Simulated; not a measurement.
Input:

Input:
```yaml
crystal:
  periodic: [false, false, false]
  atoms:
    - {symbol: O, position_ang: [0.00000000, 0.00000000, 0.00000000]}
    - {symbol: B, position_ang: [-1.16475675, -0.65077146, 0.00373208]}
    - {symbol: H, position_ang: [-1.67657657, -0.90969153, -1.04264628]}
    - {symbol: H, position_ang: [-1.64842851, -0.94805122, 1.05330018]}
    - {symbol: B, position_ang: [1.16475675, 0.65077146, -0.00373208]}
    - {symbol: H, position_ang: [1.15140749, 1.84376938, 0.01828126]}
    - {symbol: H, position_ang: [2.17359758, 0.01397338, -0.02893516]}
basis:
  gaussian:
    orbitals: def2-TZVP
hamiltonian:
  xc: {name: wB97X-V}
relax: {f_tol: 0.003, max_steps: 100}
```

Task: Predict the final energy.

Result: -127.38604 Eh (wB97X-V/def2-TZVP). The basis has 117 functions. The run takes around 29 core-seconds (rough).
